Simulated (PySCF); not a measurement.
`CC[C@@H]1CO[Si@@H](P)O1`, C4H11O2PSi

Cartesian coordinates in Å; atom numbers follow the order of the lines, from 1:
```xyz
19

C    -2.4776    0.6850    0.6143
C    -1.6561   -0.3576   -0.1326
C    -0.3943    0.2510   -0.7423
C     0.4650   -0.8195   -1.4482
O     1.4904   -1.2079   -0.5822
Si    1.5750   -0.2204    0.7223
P     3.5086    0.8682    0.8404
O     0.4089    0.8227    0.2554
H    -1.8655    1.1611    1.3757
H    -3.3379    0.2216    1.0906
H    -2.8301    1.4509   -0.0729
H    -2.2522   -0.8013   -0.9327
H    -1.3492   -1.1493    0.5536
H    -0.6678    1.0531   -1.4368
H     0.9154   -0.4190   -2.3616
H    -0.1319   -1.6991   -1.7009
H     1.1510   -1.0051    1.8875
H     4.1896   -0.2174    1.3586
H     3.2488    1.3922    2.0926
```

Computed, not measured: PySCF 2.14.0, TDDFT B3LYP/def2-SVPD circular dichroism and optical rotation, one conformer, gas phase. Geometry: GFN2-xTB.

The molecule is flexible and this is one conformer; a measurement averages over conformers. States above about 7.2 eV (minus the energy of the highest occupied orbital) lie near or above the ionisation threshold and depend on the basis.

Task: Assign R or S to each stereocentre.

Result: C3 R, Si6 R.

Task: Which excitations and rotatory strengths does the calculation give?

Result: Rotatory strengths R in 10⁻⁴⁰ esu² cm², velocity form and length form (origin at the centre of mass); f in length form.
| state | E (eV) | λ (nm) | f | R (velocity) | R (length) | main |
| --- | --- | --- | --- | --- | --- | --- |
| 1 | 6.12 | 203 | 0.002 | +2.9 | +2.7 | HOMO→LUMO+1 0.89, HOMO→LUMO 0.09 |
| 2 | 6.55 | 189 | 0.025 | +8.4 | +7.8 | HOMO→LUMO 0.74, HOMO→LUMO+2 0.14 |
| 3 | 6.83 | 181 | 0.013 | -9.7 | -9.8 | HOMO−1→LUMO+1 0.77, HOMO→LUMO+2 0.13 |
| 4 | 6.92 | 179 | 0.060 | +6.8 | +6.2 | HOMO−1→LUMO 0.81, HOMO→LUMO+2 0.13 |
| 5 | 6.97 | 178 | 0.202 | +29.0 | +30.9 | HOMO→LUMO+2 0.48, HOMO−1→LUMO+1 0.16 |
| 6 | 7.05 | 176 | 0.046 | -46.9 | -46.7 | HOMO→LUMO+4 0.56, HOMO→LUMO+3 0.27 |
| 7 | 7.17 | 173 | 0.004 | +16.0 | +15.4 | HOMO−2→LUMO+1 0.80, HOMO−2→LUMO 0.10 |
| 8 | 7.33 | 169 | 0.082 | -0.4 | -1.0 | HOMO−2→LUMO 0.77, HOMO−2→LUMO+1 0.09 |
| 9 | 7.40 | 168 | 0.027 | -5.7 | -5.5 | HOMO→LUMO+3 0.47, HOMO→LUMO+4 0.29 |
| 10 | 7.45 | 166 | 0.019 | +11.0 | +10.9 | HOMO−1→LUMO+2 0.84 |
| 11 | 7.66 | 162 | 0.018 | +12.7 | +12.6 | HOMO→LUMO+5 0.75, HOMO→LUMO+3 0.08 |
| 12 | 7.71 | 161 | 0.010 | +20.2 | +20.3 | HOMO−1→LUMO+3 0.45, HOMO−1→LUMO+4 0.24 |

Among the states computed, the strongest CD band (largest |R|) is state 6. The largest dissymmetry factor in size, g = 4R/(D+G), with D and G the electric and magnetic dipole strengths, is +0.041 for state 7 (velocity form, f = 0.004), among bands with |R| over 0.5. The mirror image has the same energies and oscillator strengths and all R with the opposite sign.

Run time: the PySCF run behind this (19 atoms in its input) took 2 min (wall time) on one thread of Intel Xeon Platinum 8488C, with a peak memory of 1.1 GiB. The host was shared with other jobs, which can slow a run.
